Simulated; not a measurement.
The numbers below are computed, except where a source is named.
Polarisability of the einsteinium ion Es3+, [Rn] 5f10, at imaginary frequency. Code: a radial shooting solver on a logarithmic mesh with Libxc functionals. Model: scalar-relativistic Kohn-Sham, LB94 model potential, spin-polarised, spherical densities, finite nucleus; open shells are filled with parallel spins first (spin-orbit coupling, left out, can overturn this in heavy ions); Fermi nuclear charge, rms radius 5.85 fm (estimated from 0.836 A^(1/3) + 0.57 fm). Response by self-consistent Sternheimer equations with the Hartree and adiabatic LDA kernel, the relativistic mass of each level held fixed and spin-orbit coupling left out.

w (hartree)  alpha1(iw) (bohr^3)
0.00266                    7.066
0.0143                     7.064
0.0360                     7.055
0.0697                     7.023
0.118                      6.947
0.186                      6.788
0.280                      6.504
0.413                      6.055
0.605                      5.410
0.892                      4.541
1.35                       3.457
2.12                       2.283
3.59                       1.240
6.94                      0.4947
17.5                      0.1132

Static values: alpha1 = 7.066 bohr^3 (1.047 angstrom^3; uncoupled 15.40). C6 = 50.12, triple-dipole C9 = 240.6 atomic units. One-pole (London) frequency 4 C6 / (3 alpha1^2) = 1.339 hartree, against 1.521 for minus the highest occupied eigenvalue.

Run time: the calculation behind this took 2.3 s of wall time on one thread (processor not recorded).
